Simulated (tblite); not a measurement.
Cl$_{4}$F$_{2}$Ga$_{2}$, singlet, at a GFN2-xTB geometry (such geometries of metal compounds can be far from the true shape); GFN1-xTB run with tblite 0.6.0.

The tblite input:
```
$ tblite run mol.xyz --method gfn1 --charge 0 --spin 0 --etemp 2000 --json tblite.json --no-restart

# file mol.xyz
8

Ga     1.61342749     0.00143415     0.00081136
Ga    -1.61342749    -0.00143415    -0.00081136
F     -0.00110633     1.24695478    -0.00411769
Cl     2.33949676     0.00845802     1.93276290
Cl     2.34145082    -0.00429719    -1.93040894
F      0.00110633    -1.24695478     0.00411769
Cl    -2.34145082     0.00429719     1.93040894
Cl    -2.33949676    -0.00845802    -1.93276290
```

Problem. Write the output that tblite gives for this input, abridged.

Solution. 
```
xTB calculator
 | screened Coulomb repulsion
 | Coulomb electrostatics
 |  * isotropic Klopman-Ohno-Mataga-Nishimoto electrostatics
 |  * onsite third-order electrostatics
 | DFT-D3(BJ) dispersion correction

halogen bonding energy    0.0000000000000E+00 Eh
repulsion energy          5.1810760820510E-02 Eh
dispersion energy        -4.8500951781223E-03 Eh
number of electrons       4.8000000000000E+01 e
integral cutoff           4.0000000000000E+01 bohr

------------------------------------------------------------
  cycle        total energy    energy error   density error
------------------------------------------------------------
      1     -30.16646187674  -3.0213423E+01   4.7370966E-01
      2     -30.28933222135  -1.2287034E-01   2.4578016E-01
      3     -30.28742730773   1.9049136E-03   8.6425136E-02
      4     -30.28481594762   2.6113601E-03   9.5807085E-02
      5     -30.30243731689  -1.7621369E-02   1.8111146E-02
      6     -30.30325899799  -8.2168110E-04   2.5252235E-03
      7     -30.30327337156  -1.4373571E-05   8.2634869E-04
      8     -30.30327498440  -1.6128419E-06   1.4884221E-04
      9     -30.30327503862  -5.4212371E-08   1.9739473E-05
------------------------------------------------------------

electronic energy        -3.0350235704259E+01 Eh
total energy             -3.0303275038617E+01 Eh

Post processing:
 | Mayer-Wiberg bond orders

[Info] JSON dump of results written to 'tblite.json'
```
